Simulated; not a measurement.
Reaction (formal exchange of groups at a C–Br bond): `FCBr` + `[SiH3]OBCl` → `FCB(Cl)O[SiH3]` + HBr

Calculated with an electronic-structure code (gas phase, PBE0-D4/def2-TZVP geometries, no zero-point term in ΔE). CCSD(T)/CBS adds triple-zeta CCSD(T) − MP2 to the extrapolated MP2 energy (def2 sets, frozen cores). This one scheme is used for every species. Functionals use def2-TZVPP. B3LYP here is the variant with VWN-RPA as its local correlation; programs differ in this. For Br outer-core shells are correlated without core-valence functions, which leaves a few kJ/mol of doubt a bond. Scalar relativity is left out up to krypton. Each species was taken in one conformer, which may not be the lowest.

| level | ΔE (kJ/mol) | difference from CCSD(T)/CBS |
| --- | --- | --- |
| r2SCAN-D4 | -49.4 | 1.0 |
| PBE0-D4 | -50.7 | -0.3 |
| B3LYP-D4 | -48.7 | 1.7 |
| ωB97X-V | -50.1 | 0.3 |
| B2PLYP | -46.3 | 4.1 |
| PBE0 | -48.2 | 2.2 |
| SCS-MP2/def2-TZVPP | -46.0 | 4.4 |
| CCSD(T)/def2-TZVPP | -50.2 | 0.2 |
| HF/def2-QZVPP | -49.2 | 1.2 |
| MP2/CBS(def2) | -48.3 | 2.1 |
| CCSD(T)/CBS | -50.4 | 0 |

Largest T1 diagnostic among the species: 0.012.

The D4 term adds −3.7 kJ/mol with B3LYP and −2.5 kJ/mol with PBE0; it sums over pairs of atoms, weighted by their polarisabilities, and B3LYP, whose exchange is more repulsive, gets the larger term. From PBE to PBE0 (25 % exact exchange), in def2-TZVPP and without D4, ΔE moves by −5.2 kJ/mol.

CCSD(T)/CBS has its own doubt, a few kJ/mol and more with outer-core shells, so smaller differences from it don't rank the levels.

Wall times of runs on species here (2 to 11 atoms): PBE0-D4/def2-TZVPP single point (4 runs), 0.5 to 4.2 s each; PBE0-D4/def2-TZVP relaxation (4 runs), 2.5 to 48 s each. They ran on 2 to 4 threads of AMD EPYC 7R13 or Arm Neoverse V2 (where recorded). Some hosts were shared with other jobs. The program was a development build.
